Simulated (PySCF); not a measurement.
Telling isomers of C$_{6}$H$_{6}$OP$_{2}$ apart by NMR

No relativistic terms, a single conformation, isolated molecule, rapidly exchanging positions averaged. GIAO PBE0/pcSseg-1 shieldings; coordinates at the GFN2-xTB level; PySCF.

Scale: 1H (σ = 31.72 ppm) and 13C (σ = 186.93 ppm) vs TMS (reference shieldings calculated alike). Splittings of carbon signals by F and P are missing where no couplings were computed. Where no couplings were computed, multiplicities follow the n + 1 count of equivalent neighbours, and m marks all less simple cases (inequivalent or close neighbours, rings, F or P nearby). Shifts are as computed. Against solution values, carbons near 30 ppm lie about +3 ppm off and those near 130 ppm about +5 ppm. Of 1211 compounds with measured shifts, 218 miss one by over three times the rms of a fit or turn the order of signals round; such compounds aren't used in these exercises.

(1) Tabulate the signals of `Cc1pcpcc1C=O`, `Cc1cpcc(C=O)p1`, `CC(=O)c1pcccp1` and their relative energies.

(2) What is the quickest way to tell Cc1pcpcc1C=O from Cc1cpcc(C=O)p1?

(3) What is the quickest way to tell Cc1pcpcc1C=O from CC(=O)c1pcccp1?

(4) What is the quickest way to tell Cc1cpcc(C=O)p1 from CC(=O)c1pcccp1?

## Answers

(1) 
```tsv
SMILES	carbon types	δC	δH	E rel. (kcal/mol)
Cc1pcpcc1C=O	2×C 3×CH 1×CH3	202.9, 202.7, 185.1, 173.3, 137.0, 32.5	11.11 (m, 1H), 10.51 (m, 1H), 9.58 (m, 1H), 3.62 (m, 3H)	4.2
Cc1cpcc(C=O)p1	2×C 3×CH 1×CH3	196.1, 183.2, 175.3, 170.4, 166.1, 30.7	10.64 (m, 1H), 10.32 (m, 1H), 9.78 (m, 1H), 3.21 (m, 3H)	3.5
CC(=O)c1pcccp1	2×C 3×CH 1×CH3	207.7, 202.2, 163.7, 137.3, 29.0	9.49 (m, 2H), 8.29 (m, 1H), 2.94 (s, 3H)	0.0
```

Energies are electronic energies at PBE0/pcSseg-1 on these geometries, without zero-point or thermal terms, each for the one conformer computed, which needn't be the lowest.

(2) Both give the same number of carbon signals, with the same numbers of each carbon type, so the positions decide. The first has a substituted aromatic carbon (C) at 137.0 ppm, the second a substituted aromatic carbon (C) at 175.3 ppm. Their most deshielded carbons lie at 202.9 and 196.1 ppm. In the proton spectra the most deshielded non-exchanging signals are 11.11 (m, 1H) and 10.64 (m, 1H).

(3) Count the carbon signals: 6 against 5. The first has a substituted aromatic carbon (C) at 137.0 ppm, the second an aromatic CH at 137.3 ppm. Their most deshielded carbons lie at 202.9 and 207.7 ppm. In the proton spectra the most deshielded non-exchanging signals are 11.11 (m, 1H) and 9.49 (m, 2H).

(4) Count the carbon signals: 6 against 5. The first has an aldehyde carbonyl carbon (CH) at 196.1 ppm, the second an aromatic CH at 137.3 ppm. Their most deshielded carbons lie at 196.1 and 207.7 ppm. In the proton spectra the most deshielded non-exchanging signals are 10.64 (m, 1H) and 9.49 (m, 2H).

Timing: 3 timed runs behind this (PBE0/pcSseg-1 NMR shielding; inputs of 15 atoms) needed 38 s to 1.7 min of wall time each, on one thread of Arm Neoverse V1 or Arm Neoverse V2 (where recorded). Some hosts were shared, so the times are rough.
